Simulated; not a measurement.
Species: O. Configuration: [He] 2s2 2p4. All-electron calculation, scalar-relativistic Kohn-Sham, XLYP, spin-unpolarised, spherical densities, point nucleus. Program: a radial shooting solver on a logarithmic mesh with Libxc functionals.

Local quantities along the radius. ELF = 1/(1 + alpha^2) is the electron localisation function; alpha = (tau - tau_W)/tau_unif compares the Pauli kinetic energy density with that of the uniform gas; -r V(r) is the screened charge that the Kohn-Sham potential presents (atomic units); s = |grad rho|/(2 (3 pi^2)^(1/3) rho^(4/3)) is the reduced gradient; r v_xc is r times the local exchange-correlation potential (hartree bohr). tau is taken from the large components.

r (bohr),ELF,alpha,-r V(r),s,r v_xc
0.006289,1.000,0.003096,7.944,0.4073,-0.08407
0.007743,1.000,0.003184,7.921,0.4079,-0.09314
0.00961,1.000,0.003306,7.891,0.4098,-0.1046
0.01183,1.000,0.003463,7.855,0.4129,-0.1180
0.01468,1.000,0.003680,7.809,0.4177,-0.1347
0.01808,1.000,0.003960,7.755,0.4240,-0.1539
0.02244,1.000,0.004355,7.684,0.4327,-0.1775
0.02763,1.000,0.004882,7.600,0.4436,-0.2041
0.03429,1.000,0.005659,7.493,0.4583,-0.2361
0.04222,1.000,0.006757,7.366,0.4766,-0.2708
0.05239,1.000,0.008499,7.207,0.5012,-0.3108
0.06451,1.000,0.01119,7.024,0.5321,-0.3521
0.08006,1.000,0.01596,6.799,0.5743,-0.3961
0.09857,0.999,0.02441,6.547,0.6282,-0.4369
0.1223,0.998,0.04215,6.249,0.7035,-0.4740
0.1506,0.994,0.08044,5.927,0.8009,-0.5001
0.1869,0.968,0.1811,5.556,0.9336,-0.5128
0.2302,0.832,0.4500,5.164,1.083,-0.5099
0.2857,0.405,1.211,4.723,1.186,-0.4975
0.3517,0.138,2.504,4.267,1.041,-0.4876
0.4365,0.121,2.689,3.751,0.5994,-0.4819
0.5374,0.309,1.495,3.294,0.3363,-0.5626
0.6617,0.636,0.7562,2.836,0.3456,-0.6719
0.8212,0.806,0.4914,2.324,0.4641,-0.7422
1.011,0.848,0.4230,1.847,0.6108,-0.7723
1.255,0.836,0.4425,1.414,0.7984,-0.7641
1.545,0.773,0.5419,1.078,1.039,-0.7199
1.918,0.625,0.7748,0.8149,1.400,-0.6462
2.361,0.396,1.236,0.6371,1.929,-0.5664
2.93,0.168,2.227,0.5202,2.825,-0.4963
3.608,0.052,4.291,0.4599,4.364,-0.4531
4.477,0.011,9.601,0.3977,7.664,-0.3964

On this mesh the ELF has minima near r = 0.39 bohr, which separate the shells, and maxima near 1.0 (0.85).

Self-consistent cycle (total energy in hartree, residual of the potential): 1: -75.050840, 9e-01; 2: -75.097082, 6e-01; 3: -75.130507, 5e-02; 4: -75.131051, 4e-02; 5: -75.130914, 3e-02; 6: -75.131334, 5e-04; 7: -75.131334, 2e-04; 8: -75.131334, 3e-05; 9: -75.131334, 1e-07; 10: -75.131334, 2e-08; 11: -75.131334, 4e-08; 12: -75.131334, 1e-08; 13: -75.131334, 1e-10.

The calculation behind this took 0.08 s of wall time on one thread of Intel Xeon Platinum 8259CL. The host was shared with other jobs, which can slow a run.
